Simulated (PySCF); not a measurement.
## Which method gave which barrier?

Saddle point of CH5BFN, singlet (CH₅BFN ([CH3][B]([NH2])[F]) → BNHF ([NH][B][F]) + CH₄; bonds formed: C2–H4; bonds broken: B1–C2, N3–H4), PBE0-D4/def2-TZVP structure:

```xyz
9
angstrom
B -0.7811 -0.3136 -0.0422
C 0.6351 0.8415 0.0344
N -0.3139 -1.5575 -0.0184
H 0.6270 -0.4403 0.0346
F -1.8818 0.4281 -0.0998
H 1.7185 0.6710 0.0904
H 0.4511 1.4023 -0.8800
H 0.3570 1.4011 0.9255
H -0.8121 -2.4326 -0.0445
```

PySCF 2.14 with density fitting (its default auxiliary sets; JK sets also for MP2 and CCSD(T)); basis: def2-TZVPP, with def2-QZVPP for the basis limit; cores frozen in the correlated methods. B3LYP uses VWN-RPA correlation. Extrapolation: Hartree–Fock as exp(−7.88 √X), correlation as X^−2.97. Four methods, as single points on the PBE0-D4 structures, gave these electronic barriers from the start structure: 307.9, 353.3, 382.2, 425.3 kJ/mol.

The methods were, in alphabetical order, B3LYP-D4, BHLYP-D4, HF, SPW92. Which gave which? (Judge from chemistry; the calculation decides.)

Computed: SPW92 307.9; B3LYP-D4 353.3; BHLYP-D4 382.2; HF 425.3 kJ/mol. For comparison, CCSD(T) at an estimated basis limit (MP2 extrapolated from triple and quadruple zeta, plus CCSD(T) − MP2 in triple zeta) gives 356.4 kJ/mol.

The T1 diagnostic stays at or below 0.014.

Labels in which every atom is bracketed show which atoms are joined, not bond orders.

For scale, one of the runs: CCSD(T)/def2-TZVPP, 194 basis functions, launched by `OMP_NUM_THREADS=4 python run.py`. Hardware: 4 CPU threads of an Intel Xeon, shared host. Wall time 2.8 min; peak host memory 2.5 GiB.
